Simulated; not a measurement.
Two structures, one formula

Two relaxed structures of C$_{2}$H$_{5}$NSi, singlet (PBE0-D4/def2-TZVP; forces vanish, vibrations not checked).

A:

```xyz
9
angstrom
C -0.1948 1.3459 -1.0162
C -0.0783 0.3480 -0.1511
N 0.9063 -0.1436 0.7137
Si -0.4422 -1.2064 0.7013
H -1.1132 1.4839 -1.5698
H 0.6139 2.0503 -1.1862
H 1.9034 -0.0616 0.5921
H -0.3771 -2.4879 -0.0389
H -1.2180 -1.3285 1.9550
```

B:

C1  (-0.353, 1.442, -0.847)
C2  (-0.104, 0.201, -0.085)
N3  (0.958, -0.267, 0.446)
Si4  (-0.434, -1.361, 0.714)
H5  (-0.745, 1.197, -1.837)
H6  (0.568, 2.022, -0.947)
H7  (-1.113, 2.042, -0.341)
H8  (-0.466, -2.636, -0.032)
H9  (-0.996, -1.446, 2.078)
(Å)

Computed with an electronic-structure code (basis: def2-TZVPP); correlated methods freeze the cores. B3LYP uses VWN-RPA correlation.

(1) Which structure is lower at CCSD(T), and by how much? (To be estimated.)

No T1 diagnostic of these runs exceeds 0.015.

Results:

(1) The calculation gives: B, by 40.7 kJ/mol (electronic energy, against the other). By their contacts, A is C₂H₅NSi (C=C1N[SiH2]1) and B is C₂H₅NSi (CC1=N[SiH2]1).

All methods give the same order:

```tsv
method	E(B) − E(A) (kJ/mol)
PBE-D4	-29.1
r2SCAN-D4	-30.9
PBE0-D4	-29.4
B3LYP-D4	-29.0
wB97M-V	-34.2
HF	-40.2
MP2	-39.3
CCSD	-39.2
CCSD(T)	-40.7
```

For scale, one of the runs: CCSD(T)/def2-TZVPP, 205 basis functions, launched by `dft run in.yaml --threads 2 --pin off --events-out ev --progress --plain --max-ram 4352MiB`. The run took 54 s on 2 CPU threads of an Arm Neoverse V2 (shared host), with 2.6 GiB of host memory at its peak.
